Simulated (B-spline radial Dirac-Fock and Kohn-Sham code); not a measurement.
# How the levels of californium move as electrons are removed

Level of theory: ΔSCF Dirac-Fock with Breit, self-energy and vacuum polarisation, finite nucleus, configuration average; a radial finite-basis atomic code. Each ion is free and in its tabulated ground configuration. The model has no electron correlation.

Reference: Cf⁴⁷⁺, [Kr] 4d10 4f5, with L1 28153.1 eV, L2 27243.3 eV, M3 7206.0 eV, M4 6580.1 eV, M5 6339.6 eV, Kα1 (K-L3) 115041.9 eV, Kβ1 (K-M3) 129875.0 eV, Lα1 (L3-M5) 15699.4 eV. Shifts from it, in eV (a dash: the subshell is empty, belongs to an open shell averaged over j, or its hole state is left out as unreliable):

```
  ion  configuration      L1      L2      M3      M4      M5    Kα1    Kβ1    Lα1
Cf⁴⁸⁺  [Kr] 4d10 4f4   +97.4   +97.0   +95.4   +96.3   +96.1  -2.13  -0.04  +1.39
Cf⁴⁹⁺  [Kr] 4d10 4f3  +196.4  +195.4  +192.1  +194.0  +193.5  -4.30  +0.07  +2.94
Cf⁵⁰⁺  [Kr] 4d10 4f2  +296.7  +295.3  +290.0  +293.0  +292.2  -6.51  +0.34  +4.64
Cf⁵¹⁺  [Kr] 4d10 4f1  +398.6  +396.6  +389.2  +393.3  +392.3  -8.77  +0.78  +6.49
```

Over this range L1 (2s) moves by +398.6 eV and Kα1 by -8.8 eV: a line is a difference of two levels that shift in the same direction.

Values without a named source are computed, but for edge energies of neutral atoms, which are taken from tables.
